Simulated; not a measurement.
`CCCCF` + `[NH2][Ga]([SH])[Cl]` → `C[NH][Ga]([SH])[Cl]` + `CCCF`  (substitution at a C–C bond)

Gas-phase electronic energies from the program, PBE0-D4/def2-TZVP geometries. CCSD(T)/CBS is the MP2 limit (def2-TZVPP, def2-QZVPP) plus CCSD(T) − MP2 in def2-TZVPP, frozen cores. DFT in def2-TZVPP. B3LYP here is the variant with VWN-RPA as its local correlation; programs differ in this. For Ga outer-core shells are correlated without core-valence functions, which leaves a few kJ/mol of doubt a bond. Scalar relativity is left out up to krypton. Each species was taken in one conformer, which may not be the lowest.

```tsv
level	ΔE (kJ/mol)	difference from CCSD(T)/CBS
revPBE-D4	36.3	-5.9
r2SCAN-D4	41.2	-1.0
BHLYP-D4	38.6	-3.6
PBE-QIDH	43.0	0.8
PBE	38.1	-4.1
B3LYP	37.9	-4.3
CCSD/def2-SVP	35.4	-6.8
CCSD(T)/def2-SVP	34.8	-7.4
HF/def2-TZVPP	41.3	-0.9
MP2/CBS(def2)	44.4	2.2
CCSD(T)/CBS	42.2	0
```

Largest T1 diagnostic among the species: 0.012.

From BLYP to BHLYP (50 % exact exchange), in def2-TZVPP and without D4, ΔE moves by +5.3 kJ/mol. At CCSD(T), def2-SVP lies −7.4 kJ/mol from the extrapolated value and def2-TZVPP −1.3 kJ/mol. Leaving LDA and LC-ωPBE aside and taking each functional with its dispersion term where it has one, the values, not all of them listed here, spread over 9.4 kJ/mol, from BLYP-D4 to PBE-QIDH.

CCSD(T)/CBS has its own doubt, a few kJ/mol and more with outer-core shells, so smaller differences from it don't rank the levels.

Wall-clock times of runs on species here (7 to 14 atoms): revPBE-D4/def2-TZVPP single point (4 runs), 1.4 to 9.5 s each; BHLYP-D4/def2-TZVPP single point (4 runs), 1.5 to 12 s each; CCSD(T)/def2-SVP single point (4 runs), 1.9 to 24 s each; CCSD(T)/def2-TZVPP single point (4 runs), 36 s to 6.1 min each. They ran on 4 threads of various Arm Neoverse and Intel Xeon processors (where recorded). Some hosts were shared with other jobs. The program was a development build.
